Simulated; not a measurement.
`C[Se][Ga]([F])[F]` + `[CH3][GeH3]` → `[CH3][GeH2][Se]C` + `[F][GaH][F]`  (formal exchange of groups at the Se–Ga bond)

Isolated molecules relaxed with PBE0-D4/def2-TZVP; ΔE leaves out vibrations. CCSD(T)/CBS is the MP2 limit (def2-TZVPP, def2-QZVPP) plus CCSD(T) − MP2 in def2-TZVPP, frozen cores. For Ga, Ge, Se outer-core shells are correlated without core-valence functions, which leaves a few kJ/mol of doubt a bond. Scalar relativity is left out up to krypton. One conformer a species, not always the lowest.

`C[Se][Ga]([F])[F]`:

```xyz
8

C     1.134    0.691   -0.593
Se   -0.503    1.342    0.278
Ga   -1.406   -0.702    0.742
F    -0.599   -2.175    0.265
F    -2.917   -0.956    1.565
H     0.891    0.014   -1.406
H     1.622    1.581   -0.985
H     1.778    0.204    0.134
```

`[CH3][GeH3]`:

Z-matrix (Å, degrees):
```
C
Ge 1 1.953
H 1 1.091 2 110.3
H 1 1.090 2 110.3 3 120.0
H 1 1.090 2 110.3 3 -120.0
H 2 1.539 1 110.4 3 -59.8
H 2 1.539 1 110.4 3 60.2
H 2 1.539 1 110.4 3 -179.8
```

`[CH3][GeH2][Se]C`:

```xyz
12

C    -0.216   -1.789    0.416
Ge   -0.423   -0.579   -1.103
Se    1.200    1.121   -1.066
C     0.577    2.004    0.564
H    -0.334   -1.244    1.353
H    -0.972   -2.576    0.373
H     0.775   -2.242    0.394
H    -1.820    0.076   -1.071
H    -0.219   -1.316   -2.437
H     1.207    2.881    0.700
H    -0.460    2.318    0.452
H     0.686    1.347    1.425
```

`[F][GaH][F]`:

Cartesian coordinates in Å:
```
F -0.447 0.305 1.596
Ga 0.009 0.076 -0.068
F 0.301 -1.599 -0.438
H 0.137 1.217 -1.089
```

| species | CCSD(T)/CBS(def2) energy (Eh) |
| --- | --- |
| `C[Se][Ga]([F])[F]` | -4564.21286 |
| `[CH3][GeH3]` | -2117.76728 |
| `[CH3][GeH2][Se]C` | -4557.76484 |
| `[F][GaH][F]` | -2124.20216 |

Question: Work out ΔE.

Answer: ΔE = (-4557.76484) + (-2124.20216) − (-4564.21286) − (-2117.76728) = 0.01314 Eh = +0.36 eV.

Largest T1 diagnostic among the species: 0.015.

At CCSD(T), def2-SVP lies +0.09 eV from the extrapolated value and def2-TZVPP −0.00 eV. Leaving LDA and LC-ωPBE aside and taking each functional with its dispersion term where it has one, the values, not all of them listed here, spread over 0.05 eV, from ωB97M-V to r2SCAN-D4.

Wall times of runs on species here (4 to 12 atoms): CCSD(T)/def2-SVP single point (4 runs), 0.55 to 17 s each on 2 to 4 threads, plus one NVIDIA H100 GPU for one of the runs; r2SCAN-D4/def2-TZVPP single point (4 runs), 1.4 to 11 s each on 2 to 4 threads; CCSD(T)/def2-TZVPP single point (4 runs), 3.2 s to 5 min each on 2 to 4 threads, plus one NVIDIA H100 GPU for one of the runs; PBE0-D4/def2-TZVP vibrational analysis (4 runs), 9 s to 7.1 min each on 2 to 4 threads. They ran on Arm Neoverse V1 or Arm Neoverse V2 (where recorded). Some hosts and some GPUs were shared, and the program was a development build.
